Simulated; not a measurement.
A set of 12 reactions (ligand exchange), with CCSD(T)/CBS values in kJ/mol:

```json
{"reaction": "`BC(C)(C)F` + `CCNC(C)(C)C` → `BN(CC)C(C)(C)C` + `CC(C)F`", "ΔE": "-166.3"}
{"reaction": "`BB[SiH2]C` + `C#CS` → `C#CSB[SiH2]C` + BH₃", "ΔE": "-62.1"}
{"reaction": "`BC(C=O)[SiH2]Cl` + CH₃OH → `CO[SiH2]Cl` + `BCC=O`", "ΔE": "-90.6"}
{"reaction": "`[SiH3]O[SiH2][SiH3]` + `[NH2][GeH3]` → `[SiH3][NH][GeH3]` + `[SiH3]O[SiH3]`", "ΔE": "-60.6"}
{"reaction": "`CSSB(O)O` + H–F → `OB(O)F` + `CSS`", "ΔE": "-68.0"}
{"reaction": "`CC(C)(C)[O][Ga]([Cl])[Cl]` + NH₃ → `[NH2][Ga]([Cl])[Cl]` + `CC(C)(C)O`", "ΔE": "12.2"}
{"reaction": "`CO[SiH](C)[GeH3]` + H–F → `CO[SiH](C)F` + GeH₄", "ΔE": "-146.8"}
{"reaction": "`[SiH3][O][SbH2]` + `CNC` → `C[N](C)[SbH2]` + `O[SiH3]`", "ΔE": "34.9"}
{"reaction": "`[CH3][Hf]([Cl])([Cl])[Cl]` + H₂Se → `[Cl][Hf]([Cl])([Cl])[SeH]` + CH₄", "ΔE": "-140.7"}
{"reaction": "`N[SiH2][SiH2]F` + H–F → `N[SiH2]F` + `F[SiH3]`", "ΔE": "-169.5"}
{"reaction": "`C[CH2][AlH][AlH][SiH3]` + `S[SiH2]Cl` → `[SiH3]S[SiH2]Cl` + `C[CH2][AlH][AlH2]`", "ΔE": "-51.3"}
{"reaction": "`F[CH2][SnH2][SiH3]` + `O[SiH](Cl)Cl` → `[SiH3]O[SiH](Cl)Cl` + `F[CH2][SnH3]`", "ΔE": "-71.2"}
```

Gas-phase electronic energies from the program, PBE0-D4/def2-TZVP geometries. CCSD(T)/CBS is the MP2 limit (def2-TZVPP, def2-QZVPP) plus CCSD(T) − MP2 in def2-TZVPP, frozen cores. This one scheme is used for every species. DFT in def2-TZVPP. B3LYP here is the variant with VWN-RPA as its local correlation; programs differ in this. Elements past krypton have def2 core potentials. For Ga, Ge, Hf, Sb, Se, Sn outer-core shells are correlated without core-valence functions, which leaves a few kJ/mol of doubt a bond. Scalar relativity is left out up to krypton. Each species was taken in one conformer, which may not be the lowest.

(1) Give the mean, mean absolute and largest difference (level minus CCSD(T)/CBS, kJ/mol) for: r2SCAN-D4, B3LYP-D4, ωB97X-V, B2PLYP, PBE, PBE0, B3LYP, MP2/def2-TZVPP, CCSD(T)/def2-TZVPP, HF/def2-QZVPP, MP2/def2-QZVPP, SCS-MP2/def2-QZVPP, MP2/CBS(def2), CCSD/CBS(def2). (An estimate is asked.)

The largest T1 diagnostic in the set is 0.014, for `BCC=O` (customary mark 0.02).

CCSD(T)/CBS is a level of theory with its own doubt, and the functionals carry their triple-zeta basis error, so these figures describe this set and don't rank the functionals.

## Answers

(1) The program gave:
```csv
level,mean,mean absolute,largest
r2SCAN-D4,1.4,3.4,9.5
B3LYP-D4,1.8,5.1,20.7
ωB97X-V,1.2,5.1,10.6
B2PLYP,-2.6,6.8,-13.5
PBE,9.1,10.0,23.4
PBE0,5.5,7.9,15.3
B3LYP,0.6,11.6,36.9
MP2/def2-TZVPP,-6.5,8.6,-34.2
CCSD(T)/def2-TZVPP,-0.5,2.4,4.8
HF/def2-QZVPP,-8.1,28.3,69.9
MP2/def2-QZVPP,-6.5,8.3,-33.8
SCS-MP2/def2-QZVPP,-6.4,7.0,-13.3
MP2/CBS(def2),-6.0,7.7,-33.4
CCSD/CBS(def2),-0.2,4.9,16.6
```

Wall times of runs on species here (2 to 24 atoms): PBE0-D4/def2-TZVPP single point (46 runs), 0.15 to 8.5 s each on 2 to 8 threads, plus one NVIDIA H100 GPU for 3 of the runs; B3LYP-D4/def2-TZVPP single point (46 runs), 0.25 to 13 s each on 2 to 8 threads, plus one NVIDIA H100 GPU for 3 of the runs; wB97X-V/def2-TZVPP single point (46 runs), 0.4 to 15 s each on 2 to 8 threads, plus one NVIDIA H100 GPU for 3 of the runs; MP2/def2-QZVPP single point (36 runs), 4.3 to 50 s each on 2 to 8 threads, plus one NVIDIA H100 GPU for 3 of the runs; PBE0-D4/def2-TZVP relaxation (46 runs), 0.76 s to 3.1 min each on 2 to 8 threads, plus one NVIDIA H100 GPU for 3 of the runs; PBE0-D4/def2-TZVP vibrational analysis (37 runs), 1.2 s to 4.9 min each on 2 to 8 threads. They ran on various AMD EPYC, Arm Neoverse and Intel Xeon processors (where recorded). Some hosts and some GPUs were shared, and the program was a development build.
